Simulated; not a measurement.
Species: F VIII. Configuration: [He]. Method: scalar-relativistic Kohn-Sham, MS2 meta-GGA, spin-polarised, spherical densities, finite nucleus; meta-GGA in the generalised Kohn-Sham scheme; Fermi nuclear charge, rms radius 2.8976 fm; computed with a radial shooting solver on a logarithmic mesh with Libxc functionals.

Normalised radial functions P(r) = r R(r), r in bohr:

```
   r/bohr * 1s (the largest magnitude, 2.16, reaches the edge; | marks zero)
  0.01107 |            *
  0.01289 |              *
  0.01501 |                 *
  0.01747 |                   *
  0.02034 |                      *
  0.02387 |                         *
  0.02779 |                            *
  0.03235 |                               *
  0.03766 |                                   *
  0.04384 |                                      *
  0.05104 |                                          *
  0.05942 |                                             *
  0.06917 |                                                 *
  0.08053 |                                                   *
   0.0945 |                                                     *
     0.11 |                                                      *
   0.1281 |                                                      *
   0.1491 |                                                    *
   0.1736 |                                                 *
   0.2021 |                                            *
   0.2352 |                                       *
   0.2739 |                                *
   0.3188 |                         *
   0.3741 |                  *
   0.4356 |            *
   0.5071 |        *
   0.5903 |    *
   0.6872 |  *
```

1s: eigenvalue -904.95 eV, 0 radial nodes, <r> = 0.174 bohr, 90 % of the charge inside 0.311 bohr.

Cost: the calculation behind this took 0.04 s on one thread (processor not recorded).
